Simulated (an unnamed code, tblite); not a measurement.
Cost and result up the ladder for C₂H₂₈Sn₁₃, a nanocrystal cut from the lattice of tin (2 of the caps CH3) (43 atoms). Total charge 0; singlet. Geometry: PBE-D4/def2-SVP.

```xyz
43

Sn   -4.634   -2.880    1.907
Sn    2.935   -1.175   -3.374
Sn   -0.730   -2.084   -0.631
Sn    0.416    1.465    2.161
Sn   -3.487    0.742    4.686
Sn    4.166    2.386   -0.603
Sn   -3.501   -1.672   -0.367
Sn   -3.502   -2.048    4.342
Sn    0.181   -0.778   -2.953
Sn    4.562   -0.323   -1.246
Sn   -2.274    2.174    2.589
Sn    1.504    3.006    0.072
Sn    0.653   -1.299    1.690
C     4.794    3.612   -2.303
C    -0.985   -1.471   -4.669
H    -6.340   -2.555    1.946
H    -4.455   -4.602    1.764
H     3.426   -0.332   -4.815
H     3.216   -2.863   -3.679
H    -0.489   -3.799   -0.832
H     1.296    1.833    3.619
H    -5.126    1.285    4.882
H    -2.654    1.119    6.164
H     5.855    3.397   -2.536
H     4.167    3.374   -3.183
H     4.682    4.683   -2.048
H     5.171    2.794    0.760
H    -4.298   -2.284   -1.788
H    -3.817    0.034   -0.321
H    -4.397   -2.765    5.648
H    -1.877   -2.645    4.447
H    -2.060   -1.292   -4.473
H    -0.675   -0.912   -5.573
H    -0.812   -2.552   -4.824
H    -0.114    0.925   -2.753
H     4.264   -1.331    0.134
H     6.227   -0.557   -1.693
H    -3.165    1.904    1.124
H    -2.373    3.874    2.935
H     0.489    2.816   -1.324
H     1.405    4.683    0.528
H     0.028   -2.168    3.059
H     2.330   -1.720    1.530
```

The unnamed code on 2 threads of AMD EPYC 7R13 on a shared host and a share (18 GiB) of an NVIDIA H100 80GB HBM3; xTB runs through tblite. Times are rough, summed over both states, and most runs start from the orbitals of an earlier one. PBE0-D4/def2-SVP serves as the yardstick here, not as an exact answer. The other state is a doublet.

In the def2 sets Sn takes a core potential; there is no spin–orbit coupling. The xTB rows come from tblite. Single mean-field runs in def2-SVP are fitted with def2-universal-jkfit. HOMO above LUMO, or a gap near zero within one spin, warns that the state may not be the lowest or that an electron is smeared out.

Raw xTB energies of ions are shifted by several eV.

| level | functions | wall time | vertical IE (eV) | difference from PBE0-D4/def2-SVP (eV) | remarks |
| --- | --- | --- | --- | --- | --- |
| GFN1-xTB | 181 | – | 11.86 | 4.16 | – |
| GFN2-xTB | 153 | – | 11.90 | 4.20 | – |
| PBE-D4/def2-SVP | 506 | 11 s | 7.27 | -0.43 | gap within one spin near zero (+1 doublet) |
| BLYP-D4/def2-SVP | 506 | 13 s | 7.11 | -0.59 | gap within one spin near zero (+1 doublet) |
| PBE0-D4/def2-SVP (with forces) | 506 | 18 s | 7.70 | 0.00 | – |
